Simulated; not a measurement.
Values are calculated unless marked as measured or tabulated.
All-electron atom: At2+ in [Hg] 6p3. Code: a radial shooting solver on a logarithmic mesh with Libxc functionals. Model: scalar-relativistic Kohn-Sham, PBE, spin-polarised, spherical densities, point nucleus; open shells are filled with parallel spins first (spin-orbit coupling, left out, can overturn this in heavy ions); hard spherical wall at 15 bohr.

Radial electron density D(r) = 4 pi r^2 rho(r):

```
   r/bohr * D(r) (the largest magnitude, 162, reaches the edge; | marks zero)
0.0005897 | *
 0.000812 |   *
 0.001118 |     *
 0.001528 |        *
 0.002104 |            *
 0.002897 |                  *
  0.00399 |                         *
 0.005495 |                                 *
 0.007507 |                                      *
  0.01034 |                                        *
  0.01424 |                                     *
  0.01961 |                                   *
    0.027 |                                       *
  0.03718 |                                                  *
   0.0508 |                                                      *
  0.06995 |                                             *
  0.09633 |                                            *
   0.1327 |                                                   *
   0.1827 |                                      *
   0.2496 |                              *
   0.3437 |                                   *
   0.4733 |                     *
   0.6518 |          *
   0.8977 |        *
    1.226 |    *
    1.689 | *
    2.326 |*
    3.203 *
    4.411 *
    6.026 *
```

D(r) has 4 maxima, at r = 0.00993, 0.0473, 0.132, 0.333 bohr, and minima at 0.0196, 0.0841, 0.236 bohr, inside which lie 1.87, 10.97, 30.02 electrons.

The calculation behind this needed 0.31 s of wall time on one thread (processor not recorded).
